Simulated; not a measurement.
Values are calculated unless marked as measured or tabulated.
The astatine ion At4+, configuration [Hg] 6d1 (not the ground configuration).

Level of theory: Dirac Kohn-Sham, LDA (Slater exchange, Perdew-Wang correlation), spin-unpolarised, spherical densities, finite nucleus; open shells fill j = l - 1/2 first; Fermi nuclear charge, rms radius 5.5391 fm (a radial shooting solver on a logarithmic mesh with Libxc functionals).

Energy parts (hartree):
total: -22903.3530
kinetic: 26993.7878
electron-nucleus: -58115.9950
Hartree: 8620.8099
exchange-correlation: -401.9557

Orbitals (lengths in bohr, moments of r in powers of bohr):
orbital  occ.  eigenvalue (hartree)      <r^2>      <r>       <r^4>
1s1/2       2             -3514.857  0.0003258  0.01530   2.964e-07
2s1/2       2             -638.0898   0.004861  0.06363  0.00004178
2p1/2       2             -614.2259   0.003397  0.05198  0.00002437
2p3/2       4             -518.7867   0.004573  0.06127  0.00004104
3s1/2       2             -156.9126    0.03146   0.1654    0.001500
3p1/2       2             -145.9939    0.02846   0.1560    0.001289
3p3/2       4             -124.4839    0.03473   0.1729    0.001888
3d3/2       4             -106.5069    0.02634   0.1498    0.001223
3d5/2       6             -101.9792    0.02803   0.1549    0.001369
4s1/2       2             -38.19123     0.1492   0.3634     0.03208
4p1/2       2             -33.38609     0.1504   0.3634     0.03338
4p3/2       4             -28.00423     0.1806   0.3986     0.04791
4d3/2       4             -20.16385     0.1849   0.4002     0.05347
4d5/2       6             -19.15977     0.1950   0.4112     0.05938
4f5/2       6              -8.93071     0.2043   0.4148     0.07870
4f7/2       8              -8.69172     0.2101   0.4207     0.08313
5s1/2       2              -8.48233     0.6957   0.7883      0.6890
5p1/2       2              -6.75503     0.7804   0.8327      0.8867
5p3/2       4              -5.64560     0.9483   0.9181       1.312
5d3/2       4              -3.17211      1.351    1.087       2.861
5d5/2       6              -3.02358      1.436    1.121       3.237
6s1/2       2              -2.21052      3.599    1.798       18.33
6d3/2       1              -1.00343      9.263    2.880       123.0
6d5/2       0              -0.98245      9.659    2.941       133.3

The highest occupied level is 6d3/2 at -27.305 eV. The electron density at the nucleus is 3.489e+06 e/bohr^3. The density falls to 0.001 e/bohr^3 at r = 3.95 bohr.

Cost: the calculation behind this took 0.22 s (wall time) on one thread of Arm Neoverse N1. The host was shared with other jobs, which can slow a run.
